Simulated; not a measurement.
`CC[Se][Hf]([Cl])([Cl])[Cl]` + `[CH3][Cd][OH]` → `C[Se][Hf]([Cl])([Cl])[Cl]` + `C[CH2][Cd][OH]`  (redistribution)

Gas-phase electronic energies from the program, PBE0-D4/def2-TZVP geometries. CBS: MP2 limit from def2 TZ/QZ plus the TZ coupled-cluster correction, frozen cores. DFT in def2-TZVPP. def2 core potentials past Kr. For Cd, Hf, Se outer-core shells are correlated without core-valence functions, which leaves a few kJ/mol of doubt a bond. Scalar relativity is left out up to krypton. One conformer a species, not always the lowest. Close contacts that the SMILES don't draw, and that count in the energies: H···Hf 2.67 Å in `CC[Se][Hf]([Cl])([Cl])[Cl]`.

```json
{"level": "PBE-D4", "ΔE (eV)": "0.23"}
{"level": "CCSD(T)/def2-SVP", "ΔE (eV)": "0.24"}
```

**Question.** What does CCSD(T)/CBS give? (An estimate is asked.)

**Answer.** The program gave: +0.27 eV. The listed levels differ from it by -0.04, -0.03 eV.

Largest T1 diagnostic among the species: 0.014.

In def2-TZVPP, CCSD(T) changes the Hartree–Fock value by +0.06 eV (the triples alone add +0.01 eV) and MP2 changes it by +0.08 eV. The D4 term adds +0.04 eV with B3LYP and +0.03 eV with PBE0; it sums over pairs of atoms, weighted by their polarisabilities, and B3LYP, whose exchange is more repulsive, gets the larger term. Leaving LDA and LC-ωPBE aside and taking each functional with its dispersion term where it has one, the values, not all of them listed here, spread over 0.04 eV, from BLYP-D4 to ωB97M-V. LDA lies +0.07 eV from PBE without D4.

B3LYP here is the variant with VWN-RPA as its local correlation; programs differ in this.

CCSD(T)/CBS has its own doubt, a few kJ/mol and more with outer-core shells, so smaller differences from it don't rank the levels.

Wall times of runs on species here (7 to 12 atoms): BLYP-D4/def2-TZVPP single point (4 runs), 1.1 to 38 s each on 2 to 4 threads, plus one NVIDIA H100 GPU for one of the runs; PBE0-D4/def2-TZVP relaxation (4 runs), 13 s to 4.8 min each on 2 to 4 threads, plus one NVIDIA H100 GPU for 2 of the runs. They ran on AMD EPYC 7R13 or Arm Neoverse V2 (where recorded). Some hosts and some GPUs were shared, and the program was a development build.
